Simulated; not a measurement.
Z-matrix (Å, degrees):
```
Si
Si 1 2.3551
Si 2 2.3534 1 109.80
H 3 1.5045 2 111.37 1 -61.21
H 3 1.5060 4 108.61 2 -121.55
H 3 1.5066 4 108.79 5 -117.91
Si 1 2.3552 2 110.41 3 79.71
Si 7 2.3535 1 109.80 2 79.90
H 8 1.5045 7 111.30 1 -61.34
H 8 1.5060 9 108.58 7 -121.58
H 8 1.5066 9 108.80 10 -117.89
Si 7 2.3558 8 107.84 9 63.09
H 12 1.5033 7 112.11 8 -59.05
H 12 1.5038 13 108.98 4 30.47
H 12 1.5074 13 108.64 14 118.04
Si 2 2.3559 3 107.89 4 63.17
H 16 1.5033 2 112.08 3 -59.41
H 16 1.5038 17 108.97 13 131.48
H 16 1.5074 17 108.66 13 -110.47
Si 1 2.3607 2 109.81 3 -40.81
Si 20 2.3524 1 111.34 2 86.12
H 21 1.5044 20 111.07 1 -63.74
H 21 1.5059 22 108.94 14 -26.33
H 21 1.5070 22 108.69 23 -117.96
Si 1 2.3608 2 109.26 3 -159.53
Si 25 2.3524 1 111.36 2 -34.77
H 26 1.5044 25 111.13 1 -63.74
H 26 1.5061 27 108.95 18 -26.23
H 26 1.5069 27 108.70 28 -117.97
Si 25 2.3651 26 106.93 27 59.67
H 30 1.5051 25 111.77 26 -121.92
H 30 1.5059 31 108.61 10 -164.50
H 30 1.5069 31 108.16 32 117.40
Si 20 2.3651 21 106.82 22 59.59
H 34 1.5050 20 111.80 21 -121.70
H 34 1.5059 35 108.61 5 -164.68
H 34 1.5070 35 108.15 36 117.39
Si 25 2.3652 26 107.71 27 176.04
H 38 1.5060 25 110.86 26 1.60
H 38 1.5062 39 108.68 25 121.14
H 38 1.5072 39 108.31 40 117.04
Si 20 2.3653 21 107.85 22 175.94
H 42 1.5059 20 110.91 21 1.96
H 42 1.5062 43 108.67 20 121.11
H 42 1.5072 43 108.31 44 117.05
Si 2 2.3669 3 107.55 4 177.12
H 46 1.5057 2 111.64 3 124.81
H 46 1.5061 47 108.64 39 -173.94
H 46 1.5069 47 108.29 48 117.30
Si 7 2.3670 8 107.71 9 177.01
H 50 1.5056 7 111.61 8 124.11
H 50 1.5061 51 108.63 43 -171.56
H 50 1.5069 51 108.26 52 117.30
```
Charge 0, multiplicity 1.

Task: Estimate the dipole moment, total energy and vertical ionisation energy (Delta-SCF) that PBE-D3(BJ)/def2-SVP returns for this input.

Result: 
```
Item                                           Result
--------------------------------------  -------------
dipole moment                                  0.04 D
total energy                            -134396.42 eV
vertical ionisation energy (Delta-SCF)        8.02 eV
```
